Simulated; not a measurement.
Results of a calculation; reference values are marked as such.
All-electron atom: Es89+ in [He] 2p6 3d2 (not the ground configuration). Code: a radial shooting solver on a logarithmic mesh with Libxc functionals. Model: scalar-relativistic Kohn-Sham, PBE, spin-polarised, spherical densities, finite nucleus; open shells are filled with parallel spins first (spin-orbit coupling, left out, can overturn this in heavy ions); Fermi nuclear charge, rms radius 5.85 fm (estimated from 0.836 A^(1/3) + 0.57 fm).

Local quantities along the radius. ELF = 1/(1 + alpha^2) is the electron localisation function; alpha = (tau - tau_W)/tau_unif compares the Pauli kinetic energy density with that of the uniform gas (summed over spins); -r V(r) is the screened charge that the Kohn-Sham potential of spin up presents (atomic units); r v_xc is r times the local exchange-correlation potential of spin up (hartree bohr); 4 pi r^2 rho is in e/bohr. tau is taken from the large components.

r (bohr)	ELF	alpha	-r V(r)	r v_xc	4 pi r^2 rho
0.0009499	1.000	0.01883	98.74	-0.1736	25.64
0.001179	1.000	0.02121	98.65	-0.1904	33.16
0.001452	0.999	0.02422	98.55	-0.2100	42.02
0.001787	0.999	0.02825	98.43	-0.2330	52.58
0.0022	0.999	0.03379	98.29	-0.2594	64.81
0.002709	0.998	0.04162	98.11	-0.2891	78.43
0.003336	0.997	0.05303	97.90	-0.3214	92.82
0.00414	0.995	0.07115	97.64	-0.3569	107.5
0.005097	0.990	0.09886	97.35	-0.3916	119.8
0.006275	0.980	0.1443	97.00	-0.4251	128.8
0.007726	0.953	0.2215	96.61	-0.4556	132.8
0.009513	0.889	0.3542	96.16	-0.4813	131.2
0.01171	0.753	0.5734	95.66	-0.5017	124.9
0.01454	0.555	0.8961	95.08	-0.5192	116.7
0.0179	0.417	1.183	94.47	-0.5385	111.4
0.02204	0.393	1.244	93.83	-0.5750	112.1
0.02713	0.466	1.071	93.18	-0.6388	118.3
0.0334	0.571	0.8674	92.53	-0.7107	124.3
0.04113	0.632	0.7632	91.89	-0.7646	121.9
0.05063	0.612	0.7970	91.30	-0.7865	105.9
0.06284	0.483	1.035	90.77	-0.7765	78.72
0.07737	0.305	1.511	90.37	-0.7537	52.30
0.09526	0.199	2.003	90.08	-0.7382	33.01
0.1173	0.163	2.265	89.88	-0.7093	20.53
0.1444	0.121	2.696	89.68	-0.6123	11.40
0.1778	0.058	4.040	89.52	-0.5051	4.759
0.2207	0.013	8.613	89.47	-0.4679	1.209
0.2717	0.001	26.58	89.33	-0.3307	0.1804
0.3345	0.000	132.3	89.16	-0.1566	0.01318

On this mesh the ELF has minima near r = 0.020 bohr, which separate the shells, and maxima near 0.046 (0.63).

Self-consistent cycle (total energy in hartree, residual of the potential): 1: -19757.48442, 2e+02; 2: -19763.58689, 1e+02; 3: -19767.16935, 3e-01; 4: -19767.19729, 1e-01; 5: -19767.19447, 4e-03; 6: -19767.19454, 3e-05; 7: -19767.19454, 1e-05; 8: -19767.19454, 6e-06; 9: -19767.19454, 3e-06; 10: -19767.19454, 2e-06; 11: -19767.19454, 1e-07; 12: -19767.19454, 2e-09.

The run behind this took 0.09 s (wall time) on one thread (processor not recorded).
